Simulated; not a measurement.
Hs I, configuration [Rn] 5f14 6d6 7s2.

Calculated with a radial shooting solver on a logarithmic mesh with Libxc functionals: Dirac Kohn-Sham, LDA (Slater exchange, Perdew-Wang correlation), spin-unpolarised, spherical densities, point nucleus; open shells fill j = l - 1/2 first.

Energy parts (eV):
| part | energy |
|---|---|
| total | -1168564.89 |
| kinetic | 1631347.67 |
| electron-nucleus | -3204315.53 |
| Hartree | 421642.09 |
| exchange-correlation | -17239.11 |

Orbitals (lengths in bohr, moments of r in powers of bohr; r(max) is where P^2 peaks):
[
 {"orbital": "1s1/2", "occ.": "2", "eigenvalue (eV)": "-174368.8", "r(max)": "0.005749"},
 {"orbital": "2s1/2", "occ.": "2", "eigenvalue (eV)": "-34806.76", "r(max)": "0.03697"},
 {"orbital": "2p1/2", "occ.": "2", "eigenvalue (eV)": "-33688.31", "r(max)": "0.02478"},
 {"orbital": "2p3/2", "occ.": "4", "eigenvalue (eV)": "-24830.97", "r(max)": "0.03613"},
 {"orbital": "3s1/2", "occ.": "2", "eigenvalue (eV)": "-9216.838", "r(max)": "0.1060"},
 {"orbital": "3p1/2", "occ.": "2", "eigenvalue (eV)": "-8718.238", "r(max)": "0.09705"},
 {"orbital": "3p3/2", "occ.": "4", "eigenvalue (eV)": "-6593.614", "r(max)": "0.1192"},
 {"orbital": "3d3/2", "occ.": "4", "eigenvalue (eV)": "-5874.727", "r(max)": "0.09031"},
 {"orbital": "3d5/2", "occ.": "6", "eigenvalue (eV)": "-5496.732", "r(max)": "0.09581"},
 {"orbital": "4s1/2", "occ.": "2", "eigenvalue (eV)": "-2569.700", "r(max)": "0.2349"},
 {"orbital": "4p1/2", "occ.": "2", "eigenvalue (eV)": "-2337.221", "r(max)": "0.2298"},
 {"orbital": "4p3/2", "occ.": "4", "eigenvalue (eV)": "-1740.730", "r(max)": "0.2708"},
 {"orbital": "4d3/2", "occ.": "4", "eigenvalue (eV)": "-1395.442", "r(max)": "0.2568"},
 {"orbital": "4d5/2", "occ.": "6", "eigenvalue (eV)": "-1295.933", "r(max)": "0.2675"},
 {"orbital": "4f5/2", "occ.": "6", "eigenvalue (eV)": "-841.3009", "r(max)": "0.2198"},
 {"orbital": "4f7/2", "occ.": "8", "eigenvalue (eV)": "-812.4833", "r(max)": "0.2243"},
 {"orbital": "5s1/2", "occ.": "2", "eigenvalue (eV)": "-636.8891", "r(max)": "0.4705"},
 {"orbital": "5p1/2", "occ.": "2", "eigenvalue (eV)": "-536.9590", "r(max)": "0.4772"},
 {"orbital": "5p3/2", "occ.": "4", "eigenvalue (eV)": "-370.7040", "r(max)": "0.5558"},
 {"orbital": "5d3/2", "occ.": "4", "eigenvalue (eV)": "-230.0684", "r(max)": "0.5785"},
 {"orbital": "5d5/2", "occ.": "6", "eigenvalue (eV)": "-206.2219", "r(max)": "0.6015"},
 {"orbital": "6s1/2", "occ.": "2", "eigenvalue (eV)": "-104.3292", "r(max)": "0.9529"},
 {"orbital": "6p1/2", "occ.": "2", "eigenvalue (eV)": "-71.1097", "r(max)": "1.012"},
 {"orbital": "5f5/2", "occ.": "6", "eigenvalue (eV)": "-44.0958", "r(max)": "0.6650"},
 {"orbital": "6p3/2", "occ.": "4", "eigenvalue (eV)": "-40.4592", "r(max)": "1.218"},
 {"orbital": "5f7/2", "occ.": "8", "eigenvalue (eV)": "-39.6030", "r(max)": "0.6788"},
 {"orbital": "7s1/2", "occ.": "2", "eigenvalue (eV)": "-7.8294", "r(max)": "2.354"},
 {"orbital": "6d3/2", "occ.": "4", "eigenvalue (eV)": "-6.2279", "r(max)": "1.547"},
 {"orbital": "6d5/2", "occ.": "2", "eigenvalue (eV)": "-4.3401", "r(max)": "1.656"}
]

The highest occupied level is 6d5/2 at -4.340 eV. Summed over all electrons, <r^2> = 82.87 bohr^2, which gives a Langevin (diamagnetic) susceptibility term of -65.6 x 10^-6 cm^3/mol. The density falls to 0.001 e/bohr^3 at r = 4.62 bohr.

The run behind this took 0.26 s on one thread (processor not recorded).
